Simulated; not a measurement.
## How the barrier moves along a series

Four-centre ligand exchange: in every member these bonds form or tighten: Al–N, H–O; these break or loosen: Al–O, H–N. Only the spectator groups change.

Gas-phase electronic energies, without zero-point energy, by CCSD(T) at an estimated basis limit (MP2 extrapolated from triple and quadruple zeta, plus CCSD(T) − MP2 in triple zeta); the program, def2-TZVPP and QZVPP, frozen cores, on PBE0-D4/def2-TZVP structures. Extrapolation: Hartree–Fock as exp(−7.88 √X), correlation as X^−2.97. All energies, in kcal/mol, count from the separated reactants, without counterpoise correction; the start and end structures are the complexes reached by relaxing down from the saddle, and deeper ones may exist. Brackets give SMILES, or, where every atom is bracketed, only which atoms are joined. Steps whose reference was doubtful or whose search ended elsewhere are left out.

| reactants | products | start structure | saddle | end structure | saddle by PBE-D4/TZ |
| --- | --- | --- | --- | --- | --- |
| AlH₃O ([OH][AlH2]) + NH₃ | AlNH₄ ([NH2][AlH2]) + H₂O, still joined by a dative Al–O bond | -27.78 | -4.00 | -7.41 | -8.71 |
| AlH₃O₃ ([OH][Al]([OH])[OH]) + NH₃ | AlNH₄O₂ ([NH2][Al]([OH])[OH]) + H₂O, still joined by a dative Al–O bond | -30.18 | ? | -8.45 | -7.94 |
| AlH₃O ([OH][AlH2]) + CH₅N ([CH3][NH2]) | CH₆AlN ([CH3][NH][AlH2]) + H₂O, still joined by a dative Al–O bond | -30.75 | -4.20 | -6.13 | -8.53 |
| AlH₃O₃ ([OH][Al]([OH])[OH]) + CH₅N ([CH3][NH2]) | CH₆AlNO₂ ([CH3][NH][Al]([OH])[OH]) + H₂O, still joined by a dative Al–O bond | -33.64 | -3.65 | -7.40 | -7.85 |

(1) What is the height of the saddle for AlH₃O₃ ([OH][Al]([OH])[OH]) + NH₃? (To be estimated.)

(2) How do the PBE-D4 saddles lie against the coupled-cluster estimate?

No T1 diagnostic of these runs exceeds 0.013.

For scale, one of the runs: CCSD(T)/def2-TZVPP, 309 basis functions, launched by `dft run in.yaml --threads 8 --pin off --events-out ev --progress --plain --max-ram 19148MiB`. The run took 5.9 min on 8 CPU threads of an Intel Xeon (shared host), with 12 GiB of host memory at its peak.

Results:

(1) By the calculation: -3.39 kcal/mol relative to the separated reactants, the highest of the series; above its start structure the barrier is -3.39 − (-30.18) ≈ 26.79 kcal/mol.

(2) All lower, by 4.21 to 4.71 kcal/mol.
